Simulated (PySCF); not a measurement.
## ²⁹Si chemical shifts

Computational details: shieldings: GIAO PBE0/pcSseg-1, GFN2-xTB geometry, in PySCF 2.14.0 with density-fitted response routines (fast rotation and ring inversion assumed for equivalent nuclei, relativity neglected, a single conformation, no solvent).

Shieldings were converted by a linear fit to measured shifts: ²⁹Si: δ = 279.94 − 0.822σ (rms 8.9 ppm, 72 shifts, 25.8 ppm with the 6 outliers that the fit left out vs TMS, solution or neat liquid). A few per cent of atoms miss by over 2 rms, more outside the fitted compound classes.

(1) Give the ²⁹Si shifts of `C#C[SiH2][C@H]1CCO[SiH2]1`, `CC#CC[SiH2]C`, `COC(=O)C#CC[SiH2]Cl`, `CC(=O)[Si@@H]1C=CC[SiH2]1`.

(2) Order these by ²⁹Si shift, lowest first.
A. C#CC[C@@H](CN=C)N[SiH3]
B. FCOC1=CCC[SiH2]1
C. O=C(O)[C@H]1C=C1[SiH2]CCl
D. C=N[SiH2][C@H](C)CCC#N
E. C=C[C@@](F)(C=O)C[SiH3]

Results:

(1) 
```tsv
compound	environment	δ (ppm)
[CH:1]#[C:2][SiH2:3][C@H:4]1[CH2:5][CH2:6][O:7][SiH2:8]1	Si8: silicon bonded to C, O, 2 H, in a 5-membered ring	-7.8
[CH:1]#[C:2][SiH2:3][C@H:4]1[CH2:5][CH2:6][O:7][SiH2:8]1	Si3: silicon bonded to 2 C, 2 H	-59.6
CC#CC[SiH2]C	silicon bonded to 2 C, 2 H	-41.5
COC(=O)C#CC[SiH2]Cl	silicon bonded to C, Cl, 2 H	-20.0
[CH3:1][C:2](=[O:3])[Si@@H:4]1[CH:5]=[CH:6][CH2:7][SiH2:8]1	Si4: silicon bonded to 2 C, Si, H, in a 5-membered ring	-49.1
[CH3:1][C:2](=[O:3])[Si@@H:4]1[CH:5]=[CH:6][CH2:7][SiH2:8]1	Si8: silicon bonded to C, Si, 2 H, in a 5-membered ring	-69.8
```

(2) E (-72.5 ppm, silicon bonded to C, 3 H), A (-63.7 ppm, silicon bonded to N, 3 H), C (-50.9 ppm, silicon bonded to 2 C, 2 H), B (-37.0 ppm, silicon bonded to 2 C, 2 H, in a 5-membered ring), D (-24.0 ppm, silicon bonded to C, N, 2 H).

Run times: 9 timed runs behind this (PBE0/pcSseg-1 NMR shielding; inputs of 16 to 21 atoms) needed 26 to 85 s of wall time each (median 67 s), on one thread of various Arm Neoverse processors. The hosts were shared, so the times are rough.
